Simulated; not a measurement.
Reactions of `CC(C)(C)[N]([SiH3])[GeH3]`.

Program: an electronic-structure code. Geometries: PBE0-D4/def2-TZVP. ΔE: electronic, gas phase. CCSD(T)/CBS adds triple-zeta CCSD(T) − MP2 to the extrapolated MP2 energy (def2 sets, frozen cores). This one scheme is used for every species, atoms too. For atomizations the MP2-based limit and the directly extrapolated one differ by several kJ/mol either way, and by 10 to 25 for some Ge, Se and Sn compounds, so smaller differences from it don't rank the levels. DFT in def2-TZVPP. No spin–orbit coupling; open shells (•) take unrestricted orbitals. Spin–orbit coupling would lower the free atoms: a little for C, Si; clearly for Ge. Elements past krypton have def2 core potentials. Bonds to Ge, In are less sure, by a few kJ/mol each and by 10 to 20 or more in all where they break to atoms, as the def2 sets lack core-valence functions. Scalar relativity is left out up to krypton. Each species was taken in one conformer, which may not be the lowest.

| reaction | ωB97X-V (kJ/mol) | ωB97M-V (kJ/mol) | CCSD(T)/CBS(def2) (kJ/mol) |
| --- | --- | --- | --- |
| `CC(C)(C)[N]([SiH3])[GeH3]` → `C[C](C)C`• + `[SiH3][N][GeH3]`• | 371 | 377 | 390 |
| `CC(C)(C)[N]([SiH3])[GeH3]` → 4 C• + Ge• + 15 H• + N• + Si• | 7884 | 7860 | 7864 |
| `CC(C)(C)[N]([SiH3])[GeH3]` + `C=CC=S` → `S=[CH][GeH3]` + `C=CN([SiH3])C(C)(C)C` | 69 | 70 | 76 |
| `CC(C)(C)[N]([SiH3])[GeH3]` + `CCC(C)O` → `CCC(C)OC(C)(C)C` + `[SiH3][NH][GeH3]` | -13 | -10 | -4 |
| `CC(C)(C)[N]([SiH3])[GeH3]` → `CC[N]([GeH3])[SiH](C)C` | -79 | -82 | -77 |
| `CC(C)(C)[N]([SiH3])[GeH3]` + `C=CCSC=C` → `C=CCS[SiH3]` + `C=C[N]([GeH3])C(C)(C)C` | 2 | 4 | 7 |
| `CC(C)(C)[N]([SiH3])[GeH3]` + `CO[SiH2][SiH3]` → `CO[SiH2][GeH3]` + `CC(C)(C)N([SiH3])[SiH3]` | -57 | -63 | -57 |
| `CC(C)(C)[N]([SiH3])[GeH3]` + `NCO[SiH3]` → `NC[O][GeH3]` + `CC(C)(C)N([SiH3])[SiH3]` | 18 | 19 | 23 |
| `CC(C)(C)[N]([SiH3])[GeH3]` + `[NH2][InH2]` → `CC(C)(C)[NH][InH2]` + `[SiH3][NH][GeH3]` | -9 | -7 | -11 |
| `CC(C)(C)[N]([SiH3])[GeH3]` → `[SiH3][NH][GeH3]` + isobutene | 71 | 66 | 67 |

Largest T1 diagnostic: 0.016, for `C=CC=S`.

Wall-clock times of runs on species here (6 to 27 atoms): PBE0-D4/def2-TZVPP single point (21 runs), 1.2 to 24 s each on 2 to 5 threads, plus one NVIDIA H100 GPU for 8 of the runs; B97M-V/def2-TZVPP single point (19 runs), 3.3 to 22 s each on 2 to 5 threads, plus one NVIDIA H100 GPU for 7 of the runs; PBE0-D4/def2-TZVP relaxation (21 runs), 8 to 96 s each on 2 to 5 threads, plus one NVIDIA H100 GPU for 8 of the runs; PBE0-D4/def2-TZVP vibrational analysis (12 runs), 35 s to 3.4 min each on 2 to 4 threads. They ran on various AMD EPYC, Arm Neoverse and Intel Xeon processors (where recorded). Some hosts and some GPUs were shared, and the program was a development build.
